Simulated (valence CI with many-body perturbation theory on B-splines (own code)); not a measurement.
## Forbidden lines of Ac LXXXV

Method: valence CI with perturbative core correlation (CI+MBPT): three valence electrons over a frozen Dirac-Fock core [He], a basis of 11 s, 11 p, 9 d, 7 f, 5 g, 2 h, 1 i functions for each j, with the one-electron correlation potential Σ1 (screened to all orders), the two-electron term Σ2, the three-electron term Σ3, Breit, model QED; selected single and double excitations, second order for the rest (own B-spline code, finite nucleus).

No measured spectrum was set against this ion. As an estimate, large intervals hold to a few tenths of a per cent, small ones and those within an open d or f shell to about a per cent.

Lines 1 to 45 of 45 in falling wavelength, among levels below 22348 eV, chosen from the decays that carry over 1 % of a level's rate. Wavelengths and rates use the calculated energies. Electric multipoles are in the length gauge, E1 and E2 with the static RPA response of the core. Weak lines are less certain than strong ones. Lines between different terms over intervals too small for the method are left out, as are lines whose strength nearly cancels. The highest levels of a list are the least certain.

Levels are named by their leading jj configuration (3d3/2^4 stands for four electrons in 3d with j = 3/2), which in mixed levels can hold well under half, so a name can repeat and another be missing. Letters in brackets count levels of one name in rising energy.

```tsv
λ vac (nm)	Upper	Lower	Type	A (s⁻¹)	Branch %
0.3682	(2s 2p1/2 2p3/2) J=3/2 [a]	(2s 2p1/2^2) J=1/2	M1	2.02e+11	20.1
0.3636	(2s 2p1/2 2p3/2) J=5/2	(2s 2p1/2^2) J=1/2	E2	2.76e+09	16.6
0.3606	(2s 2p3/2 3d5/2) J=9/2	(2s 2p1/2 3d5/2) J=7/2	M1	1.83e+11	16.9
0.3566	(2s^2 2p3/2) J=3/2	(2s^2 2p1/2) J=1/2	M1	1.80e+11	34.2
0.3271	(2s 2p1/2 2p3/2) J=5/2	(2s^2 2p1/2) J=1/2	M2	4.81e+08	2.9
0.09388	(2s 2p1/2 3p1/2) J=1/2 [a]	(2s 2p1/2 2p3/2) J=3/2 [a]	E2	7.19e+12	1.5
0.09369	(2s 2p3/2 3p1/2) J=3/2 [a]	(2s 2p3/2^2) J=5/2	E2	4.38e+12	1.0
0.09363	(2s^2 3p1/2) J=1/2	(2s^2 2p3/2) J=3/2	E2	9.16e+12	31.7
0.09363	(2s^2 3p1/2) J=1/2	(2s^2 2p3/2) J=3/2	M1	4.35e+11	1.5
0.08801	(2s 2p3/2 3p3/2) J=7/2	(2s 2p3/2^2) J=3/2	E2	3.41e+11	1.7
0.08712	(2s 2p3/2 3p3/2) J=7/2	(2s 2p3/2^2) J=5/2	E2	3.37e+12	16.7
0.08703	(2s 2p3/2 3p3/2) J=1/2 [b]	(2s 2p3/2^2) J=3/2	E2	5.89e+12	5.3
0.08700	(2s 2p1/2 3p3/2) J=3/2 [a]	(2s 2p1/2 2p3/2) J=3/2 [a]	E2	3.50e+12	1.0
0.08690	(2s^2 3p3/2) J=3/2	(2s^2 2p3/2) J=3/2	E2	4.78e+12	13.1
0.08617	(2s 2p3/2 3p3/2) J=1/2 [b]	(2s 2p3/2^2) J=5/2	E2	1.80e+12	1.6
0.08519	(2s 2p3/2 3d5/2) J=9/2	(2s 2p3/2^2) J=5/2	M2	3.88e+11	35.9
0.08519	(2s 2p3/2 3d5/2) J=9/2	(2s 2p3/2^2) J=5/2	E3	2.49e+10	2.3
0.07024	(2s 2p1/2 3p3/2) J=5/2	(2s 2p1/2^2) J=1/2	E2	3.85e+12	1.4
0.07012	(2s 2p3/2 3p3/2) J=7/2	(2s 2p1/2 2p3/2) J=5/2	E2	2.36e+12	11.7
0.06995	(2s 2p3/2 3p3/2) J=7/2	(2s 2p1/2 2p3/2) J=3/2 [a]	E2	3.94e+12	19.5
0.06989	(2s 2p3/2 3p3/2) J=1/2 [b]	(2s 2p1/2 2p3/2) J=3/2 [b]	E2	5.46e+12	4.9
0.06987	(2s^2 3p3/2) J=3/2	(2s^2 2p1/2) J=1/2	E2	6.11e+12	16.7
0.06886	(2s 2p3/2 3d5/2) J=9/2	(2s 2p1/2 2p3/2) J=5/2	M2	2.02e+11	18.7
0.06886	(2s 2p3/2 3d5/2) J=9/2	(2s 2p1/2 2p3/2) J=5/2	E3	2.79e+10	2.6
0.06871	(2p1/2 2p3/2 3d3/2) J=5/2 [a]	(2s 2p1/2 2p3/2) J=1/2	E2	1.11e+13	2.2
0.06870	(2s 2p3/2 3d5/2) J=9/2	(2s 2p1/2 2p3/2) J=3/2 [a]	E3	5.85e+10	5.4
0.06865	(2p1/2 2p3/2 3d3/2) J=7/2	(2s 2p1/2 2p3/2) J=3/2 [b]	E2	1.81e+13	8.1
0.06853	(2s 2p1/2 3d3/2) J=5/2	(2s^2 2p1/2) J=1/2	E2	2.58e+13	4.1
0.06846	(2p1/2^2 3d3/2) J=3/2	(2s 2p1/2^2) J=1/2	E2	3.65e+13	5.6
0.06834	(2p1/2 2p3/2 3d3/2) J=5/2 [a]	(2s 2p1/2 2p3/2) J=5/2	E2	8.81e+12	1.7
0.06828	(2p1/2 2p3/2 3d3/2) J=7/2	(2s 2p1/2 2p3/2) J=5/2	E2	1.53e+13	6.9
0.06818	(2p1/2 2p3/2 3d3/2) J=5/2 [a]	(2s 2p1/2 2p3/2) J=3/2 [a]	E2	1.55e+13	3.0
0.06817	(2p1/2 2p3/2 3d3/2) J=3/2 [a]	(2s 2p1/2 2p3/2) J=3/2 [a]	E2	2.62e+13	2.0
0.06814	(2p1/2 2p3/2 3d3/2) J=1/2 [a]	(2s 2p1/2 2p3/2) J=3/2 [a]	E2	3.33e+13	4.2
0.06812	(2p1/2 2p3/2 3d3/2) J=7/2	(2s 2p1/2 2p3/2) J=3/2 [a]	E2	3.29e+12	1.5
0.06752	(2s 2p3/2 3d5/2) J=3/2 [a]	(2s^2 2p3/2) J=3/2	E2	4.39e+13	1.7
0.06749	(2s 2p1/2 3d5/2) J=3/2	(2s^2 2p1/2) J=1/2	E2	4.62e+13	1.4
0.06749	(2s 2p1/2 3d5/2) J=5/2 [b]	(2s^2 2p1/2) J=1/2	E2	3.91e+13	1.1
0.06746	(2p1/2 2p3/2 3p3/2) J=1/2 [a]	(2s^2 2p3/2) J=3/2	E2	2.09e+13	1.1
0.06746	(2p1/2^2 3d5/2) J=5/2	(2s 2p1/2^2) J=1/2	E2	3.66e+13	1.1
0.06742	(2p1/2 2p3/2 3d5/2) J=7/2 [a]	(2s 2p1/2 2p3/2) J=5/2	E2	2.17e+12	1.4
0.06738	(2s 2p3/2 3d5/2) J=1/2	(2s^2 2p3/2) J=3/2	E2	2.76e+13	1.0
0.06735	(2p1/2 2p3/2 3d5/2) J=9/2	(2s 2p1/2 2p3/2) J=5/2	E2	3.93e+13	43.0
0.06726	(2p1/2 2p3/2 3d5/2) J=7/2 [a]	(2s 2p1/2 2p3/2) J=3/2 [a]	E2	3.56e+13	22.2
0.06718	(2s 2p3/2 3d5/2) J=7/2 [b]	(2s^2 2p3/2) J=3/2	E2	2.80e+13	2.8
```

Run time: the run behind this needed 1.9 min (wall time) on one thread of Intel Xeon Platinum 8581C (Emerald Rapids). The host was shared, so the time is rough.
